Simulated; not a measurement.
Reactions of C2H5BO2, SMILES `CB(O)C=O`.

Calculated with an electronic-structure code (gas phase, PBE0-D4/def2-TZVP geometries, no zero-point term in ΔE). CCSD(T)/CBS is the MP2 limit (def2-TZVPP, def2-QZVPP) plus CCSD(T) − MP2 in def2-TZVPP, frozen cores. This one scheme is used for every species, atoms too. DFT in def2-TZVPP. Open shells (•) are unrestricted, without spin–orbit coupling. Spin–orbit coupling would lower the free atoms: a little for B, C, O. Bonds to Br are less sure, by a few kJ/mol each and by 10 to 20 or more in all where they break to atoms, as the def2 sets lack core-valence functions. Scalar relativity is left out up to krypton. One conformer a species, not always the lowest.

```
                                     reaction  CCSD(T)/CBS(def2) (kcal/mol)
          `CB(O)C=O` + H₂O → `CB(O)O` + `C=O`                             ?
          `CB(O)C=O` + H–F → `CB(O)F` + `C=O`                             ?
`CB(O)C=O` + `CCOC#N` → `CB(C)C=O` + `N#COCO`                          43.4
       `CB(O)C=O` + CH₃OH → `COB(C)O` + `C=O`                         -30.1
         `CB(O)C=O` → B• + 2 C• + 5 H• + 2 O•                             ?
                       `CB(O)C=O` → `B1COCO1`                          16.6
`CB(O)C=O` + `CB(C)F` → `CB(O)F` + `CB(C)C=O`                           2.2
    `CB(O)C=O` + SiH₄ → `O=CB(O)[SiH3]` + CH₄                           6.7
         `CB(O)C=O` + HBr → `CB(O)Br` + `C=O`                         -19.8
          `CB(O)C=O` + NH₃ → `NB(O)C=O` + CH₄                         -24.4
```

(1) Fill in the missing values. (Best estimate.)

Largest T1 diagnostic: 0.016, for `O=CB(O)[SiH3]`.

Results:

(1) The program gave: `CB(O)C=O` + H₂O → `CB(O)O` + `C=O`: -26.1 kcal/mol; `CB(O)C=O` + H–F → `CB(O)F` + `C=O`: -33.4 kcal/mol; `CB(O)C=O` → B• + 2 C• + 5 H• + 2 O•: +1003.4 kcal/mol.

Wall times of runs on species here (2 to 12 atoms): PBE0-D4/def2-TZVPP single point (20 runs), 0.15 to 8 s each; PBE0-D4/def2-TZVP relaxation (20 runs), 0.76 s to 3.5 min each; MP2/def2-QZVPP single point (11 runs), 10 to 70 s each; PBE0-D4/def2-TZVP vibrational analysis (20 runs), 0.8 s to 4.7 min each. They ran on 2 to 4 threads of various AMD EPYC, Arm Neoverse and Intel Xeon processors (where recorded). Some hosts were shared, so the times are rough. The program was a development build.
